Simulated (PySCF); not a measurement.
Fill in the blanks.

Species: C7H11OP.
SMILES: `CCCPc1ccco1`

Conformer (atom-mapped SMILES and torsion angles): `[CH3:1][CH2:2][CH2:3][PH:4][c:5]1[cH:6][cH:7][cH:8][o:9]1`: C1–C2–C3–P4 64°, C2–C3–P4–C5 173°, C3–P4–C5–C6 -94°.

```csv
property,level,value
point group,PBE0-D3(BJ)/def2-SVP,C1
"rotational constants A, B, C",PBE0-D3(BJ)/def2-SVP,?
dipole moment,CAM-B3LYP/def2-SVPD,1.59 D
HOMO energy,CAM-B3LYP/def2-SVPD,-7.54 eV
LUMO energy,CAM-B3LYP/def2-SVPD,?
lowest singlet excitation,TDDFT CAM-B3LYP/def2-SVPD,?
lowest triplet excitation (Tamm–Dancoff),TDA CAM-B3LYP/def2-SVPD,3.80 eV
static isotropic polarisability,CAM-B3LYP/def2-SVPD,112.6 au
vertical ionisation energy,ΔSCF CAM-B3LYP/def2-SVPD,8.18 eV
electronic spatial extent ⟨r²⟩ about the centre of nuclear charge,CAM-B3LYP/def2-SVPD,?
13C chemical shifts (computed TMS as zero) by class,GIAO KT3/pcSseg-1,?
1H chemical shifts (computed TMS as zero) by class,GIAO KT3/pcSseg-1,"7.45 (1 H), 6.51 (1 H), 6.30 (1 H), 3.93 (1 H), 1.83 (2 H), 1.59 (2 H), 1.20 (3 H) ppm"
"isotropic shieldings of nuclei other than C and H, by class",GIAO KT3/pcSseg-1,"23 (1 O), 420 (1 P) ppm"
```

Electronic properties: PySCF, gas phase, density fitting. The structure is a single PBE0-D3(BJ)/def2-SVP conformer in the gas phase; no vibrational or solvent corrections. NMR classes are plain means over equivalent atoms (diastereotopic ones count apart unless rotation or inversion swaps them), as if these changed places fast; in this geometry the members of some classes differ.

Task: What is the electronic spatial extent ⟨r²⟩ about the centre of nuclear charge?

Result: 1954 bohr².

Task: The LUMO energy?

Result: 0.90 eV.

Task: What are the 13C chemical shifts (computed TMS as zero) by class?

Result: 144.8 (1 C), 138.4 (1 C), 113.1 (1 C), 105.9 (1 C), 33.5 (1 C), 25.7 (1 C), 16.8 (1 C) ppm.

Task: Give the lowest singlet excitation.

Result: 5.53 eV (224 nm, f = 0.329).

Task: Give the rotational constants A, B, C.

Result: 4.121, 0.624, 0.605 GHz.

A dipole of 1.59 D is allowed in C1, and pure rotational transitions are dipole-allowed. The rotational constants make it an asymmetric top with κ = (2B − A − C)/(A − C) = -0.99, nearer the prolate limit (−1). In wavenumbers S1 is 44600 cm⁻¹ (1 eV = 8065.54 cm⁻¹).

For the NMR shielding job (KT3/pcSseg-1), hardware: an Arm Neoverse V2 with one thread, shared host with 96 logical CPUs at a one-minute load of 26. Cost: 44 s of wall time, 0.91 GiB resident at most.
